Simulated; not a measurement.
The numbers below are computed, except where a source is named.
These are the eigenvalues of the occupied orbitals of an atom or ion with whole-number occupations (eV). Code: a radial shooting solver on a logarithmic mesh with Libxc functionals. Model: Dirac Kohn-Sham, PBE, spin-unpolarised, spherical densities, finite nucleus; Fermi nuclear charge, rms radius of each element as measured or else 0.836 A^(1/3) + 0.57 fm.

1s1/2: -118747.4
2s1/2: -22280.73
2p1/2: -21516.80
2p3/2: -17478.09
3s1/2: -5653.614
3p1/2: -5300.667
3p3/2: -4367.502
3d3/2: -3801.804
3d5/2: -3613.526
4s1/2: -1459.006
4p1/2: -1298.367
4p3/2: -1053.777
4d3/2: -796.2231
4d5/2: -751.3669
4f5/2: -412.7246
4f7/2: -400.9266
5s1/2: -335.0969
5p1/2: -272.0854
5p3/2: -213.5436
5d3/2: -120.9015
5d5/2: -112.2158
6s1/2: -62.1292
6p1/2: -43.9333
6p3/2: -34.4722
5f5/2: -16.9368
5f7/2: -16.0000
6d3/2: -14.6467
6d5/2: -13.9472

Which element is it, and in what charge state? The configuration may be excited. Open shells, if any, are shared by 2j + 1.

Answer. Z = 93, neptunium, charge +2: Np2+ in [Hg] 5f5 6p5 6d1. The list shows which subshells hold electrons but not how many an open one holds; the 1s level, -4363.9 hartree, gives Z - s = 93.4 by -(Z - s)^2/2, which with screening and relativity narrows Z to a few neighbours, and the depths of the outer levels then fix element, charge and occupations together.

Cost: the calculation behind this needed 0.2 s (wall time) on one thread of Arm Neoverse V2. The host was shared with other jobs.
